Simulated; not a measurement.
Species: Rf+. Configuration: [Rn] 5f14 6d1 7s2. All-electron calculation, Dirac Kohn-Sham, Slater X-alpha with alpha = 0.667, spin-unpolarised, spherical densities, finite nucleus; open shells fill j = l - 1/2 first; Fermi nuclear charge, rms radius 5.95 fm (estimated from 0.836 A^(1/3) + 0.57 fm). Program: a radial shooting solver on a logarithmic mesh with Libxc functionals.

Unscreened Slater integrals over Kohn-Sham orbitals (hartree). Large and small components are both included. Empty in this configuration: 6d5/2.

| integral | value |
|---|---|
| F0(6d3/2,6d3/2) | 0.38019 |
| F2(6d3/2,6d3/2) | 0.19557 |
| F0(6d3/2,7s1/2) | 0.32409 |
| G2(6d3/2,7s1/2) | 0.12601 |
| F0(6d3/2,5f7/2) | 0.48485 |
| F2(6d3/2,5f7/2) | 0.13977 |
| G3(6d3/2,5f7/2) | 0.052982 |
| G5(6d3/2,5f7/2) | 0.040123 |
| F0(6d3/2,5f5/2) | 0.48660 |
| F2(6d3/2,5f5/2) | 0.13563 |
| G1(6d3/2,5f5/2) | 0.062658 |
| G3(6d3/2,5f5/2) | 0.048736 |
| F0(6d3/2,6d5/2) | 0.36555 |
| F2(6d3/2,6d5/2) | 0.18704 |
| G2(6d3/2,6d5/2) | 0.18634 |
| G4(6d3/2,6d5/2) | 0.12167 |
| F0(7s1/2,7s1/2) | 0.29420 |
| F0(7s1/2,5f7/2) | 0.37421 |
| G3(7s1/2,5f7/2) | 0.018281 |
| F0(7s1/2,5f5/2) | 0.37510 |
| G3(7s1/2,5f5/2) | 0.017201 |
| F0(7s1/2,6d5/2) | 0.31597 |
| G2(7s1/2,6d5/2) | 0.13451 |
| F0(5f7/2,5f7/2) | 0.94825 |
| F2(5f7/2,5f7/2) | 0.47044 |
| F4(5f7/2,5f7/2) | 0.30802 |
| F6(5f7/2,5f7/2) | 0.22663 |
| F0(5f7/2,5f5/2) | 0.96285 |
| F2(5f7/2,5f5/2) | 0.47804 |
| F4(5f7/2,5f5/2) | 0.31323 |
| G2(5f7/2,5f5/2) | 0.47702 |
| G4(5f7/2,5f5/2) | 0.31269 |
| G6(5f7/2,5f5/2) | 0.23018 |
| F0(5f7/2,6d5/2) | 0.45364 |
| F2(5f7/2,6d5/2) | 0.12089 |
| F4(5f7/2,6d5/2) | 0.058731 |
| G1(5f7/2,6d5/2) | 0.054522 |
| G3(5f7/2,6d5/2) | 0.042405 |
| G5(5f7/2,6d5/2) | 0.032326 |
| F0(5f5/2,5f5/2) | 0.97810 |
| F2(5f5/2,5f5/2) | 0.48648 |
| F4(5f5/2,5f5/2) | 0.31913 |
| F0(5f5/2,6d5/2) | 0.45507 |
| F2(5f5/2,6d5/2) | 0.11703 |
| F4(5f5/2,6d5/2) | 0.055833 |
| G1(5f5/2,6d5/2) | 0.048664 |
| G3(5f5/2,6d5/2) | 0.038803 |
| G5(5f5/2,6d5/2) | 0.029831 |
| F0(6d5/2,6d5/2) | 0.35260 |
| F2(6d5/2,6d5/2) | 0.18076 |
| F4(6d5/2,6d5/2) | 0.11784 |

Timing: the calculation behind this needed 0.43 s on one thread (processor not recorded).
